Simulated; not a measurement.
Results of a calculation; reference values are marked as such.
Species: Mt4+. Configuration: [Rn] 5f14 6d5 (the NIST ground configuration). Code: a radial shooting solver on a logarithmic mesh with Libxc functionals. Model: scalar-relativistic Kohn-Sham, SCAN, spin-polarised, spherical densities, finite nucleus; open shells are filled with parallel spins first (spin-orbit coupling, left out, can overturn this in heavy ions); meta-GGA in the generalised Kohn-Sham scheme; Fermi nuclear charge, rms radius 6.02 fm (estimated from 0.836 A^(1/3) + 0.57 fm).

Normalised radial functions P(r) = r R(r), r in bohr:

```
   r/bohr * 6s down, o 6p up, + 6p down (the largest magnitude, 1.23, reaches the edge; | marks zero, & curves that meet)
 0.001127                             &  *
 0.001749                             &   *
 0.002738                             |&  *
 0.004285                             |&  *
 0.006707                             | &*
   0.0105                             *  &
   0.0163                          *  |   &
  0.02551                       *     |    &
  0.03993                          *  | &
   0.0625                         &   |    *
  0.09782                       &     |     *
   0.1531                     *       |   &
   0.2377                       *     |       &
   0.3721                    &        |              *
   0.5824                       & *   |
   0.9115  *                          |                  o+
    1.427               *             |                   &
    2.215                           * |     &
    3.467                             &
    5.427                             &
```

6s down: eigenvalue -153.82 eV, 5 radial nodes at r = 0.0108, 0.0471, 0.123, 0.266, 0.557 bohr, <r> = 0.998 bohr, 90 % of the charge inside 1.41 bohr. 6p up: eigenvalue -96.226 eV, 4 radial nodes at r = 0.0471, 0.133, 0.299, 0.648 bohr, <r> = 1.25 bohr, 90 % of the charge inside 1.78 bohr. 6p down: eigenvalue -92.049 eV, 4 radial nodes at r = 0.0471, 0.133, 0.299, 0.647 bohr, <r> = 1.24 bohr, 90 % of the charge inside 1.76 bohr.

Time and hardware: the calculation behind this took 0.32 s of wall time on one thread (processor not recorded).
